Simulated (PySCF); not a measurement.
Spectrum to structure. Theory: TDDFT B3LYP/def2-SVPD, vertical, gas phase, core orbitals frozen in the response (PySCF 2.14.0, density-fitted response routines). Geometries: GFN2-xTB, one conformer each.

```
state  E (eV)       f  main configurations (H = HOMO, L = LUMO)
   S1    5.18   0.311                                 H→L (95%)
   S2    5.58  0.0000                               H→L+1 (94%)
   S3    6.25   0.010     H-3→L (36%), H-1→L (33%), H-2→L (14%)
   S4    6.35  0.0006                               H→L+2 (83%)
   S5    6.40  0.0080                  H-2→L (42%), H-1→L (41%)
   S6    6.60   0.013     H-3→L (44%), H-2→L (33%), H-1→L (12%)
   S7    6.68  0.0007                  H-4→L (81%), H-3→L (12%)
   S8    6.73  0.0027                               H-6→L (88%)
```

**Question.** Which structure fits? All have the formula C4H9NOSi2.
A. `C[SiH2]/C=C(\C#N)O[SiH3]`
B. `C([Si@H](C#N)O[SiH3])C=C`
C. `C=C[SiH2][C@@H](C#N)O[SiH3]`

**Answer.** A. Its S1, at 5.18 eV, is the lowest among the candidates; the nearest of the others has S1 at 5.61 eV. S1 is HOMO→LUMO (95%). Löwdin shares by element: HOMO carbon 49% or more, oxygen 19%, nitrogen 8% (atoms not listed hold the other 25%); LUMO carbon 60% or more, nitrogen 17% (atoms not listed hold the other 23%). At the same level the other candidates give, for their lowest levels:
- `C=C[SiH2][C@@H](C#N)O[SiH3]`: 6.15 eV (f 0.002); 6.35 eV (f 0.002); 6.48 eV (f 0.017); 6.73 eV (f 0.002); 6.99 eV (f 0.019); T1 4.36 eV; HOMO -8.03, LUMO -1.01 eV
- `C=CC[Si@H](C#N)O[SiH3]`: 5.61 eV (f 0.042); 6.19 eV (f 0.083); 6.65 eV (f 0.005); 6.85 eV (f 0.028); 6.92 eV (f 0.106); T1 4.35 eV; HOMO -7.42, LUMO -1.11 eV

The values belong to the conformer `[CH3:1][SiH2:2]/[CH:3]=[C:4](\[C:5]#[N:6])[O:7][SiH3:8]`: C1–Si2–C3–C4 -70°, C3–C4–O7–Si8 177°.
Triplets come from the Tamm–Dancoff approximation.

Timing: 3 timed runs behind this (TDDFT B3LYP/def2-SVPD; inputs of 17 atoms) needed 67 s to 1.7 min of wall time each, on one thread of Arm Neoverse N1 or Arm Neoverse V1. The hosts were shared, so the times are rough.
